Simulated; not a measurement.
Reactions of `F[SiH]([SiH3])Cl`.

Program: an electronic-structure code. Geometries: PBE0-D4/def2-TZVP. ΔE: electronic, gas phase. CBS: MP2 limit from def2 TZ/QZ plus the TZ coupled-cluster correction, frozen cores. This one scheme is used for every species. Double bonds are as drawn, so ΔE can hold a change between cis and trans. Open shells (•) are unrestricted, without spin–orbit coupling. def2 core potentials past Kr. For Ge, Sb outer-core shells are correlated without core-valence functions, which leaves a few kJ/mol of doubt a bond. Scalar relativity is left out up to krypton. One conformer a species, not always the lowest.

(1) Order these by ΔE at CCSD(T)/CBS, lowest first. (Estimate.)
A. `F[SiH]([SiH3])Cl` + `[SiH3][SbH][SiH3]` → `F[SiH]([SiH3])[SiH3]` + `[SiH3][SbH][Cl]`
B. `F[SiH]([SiH3])Cl` + `CS[SiH2][GeH3]` → `CS[SiH](F)[SiH3]` + `Cl[SiH2][GeH3]`
C. `F[SiH]([SiH3])Cl` + `O=CCO` → `O=C[SiH]([SiH3])Cl` + `OCF`
D. `F[SiH]([SiH3])Cl` + `N=C(O)F` → `O/C(F)=N/[SiH3]` + `F[SiH2]Cl`
E. `F[SiH]([SiH3])Cl` + `C[SiH2]/C(F)=C\F` → `C[SiH2][SiH](F)[SiH3]` + `F/C=C(\F)Cl`
F. `F[SiH]([SiH3])Cl` + `F[C](F)F`• → `F[Si]([SiH3])Cl`• + `FC(F)F`
G. `F[SiH]([SiH3])Cl` + CH₃SH → `CS[SiH](F)[SiH3]` + HCl

Largest T1 diagnostic: 0.015, for `F[Si]([SiH3])Cl`•.

## Answers

(1) F (-0.81 eV), D (-0.57 eV), B (+0.02 eV), G (+0.36 eV), A (+0.94 eV), E (+1.86 eV), C (+2.08 eV).

Wall-clock times of runs on species here: PBE0-D4/def2-TZVP vibrational analysis (17 runs), 1.5 s to 2.7 min each. They ran on 2 to 4 threads of various AMD EPYC, Arm Neoverse and Intel Xeon processors (where recorded). Some shared hosts; development build.
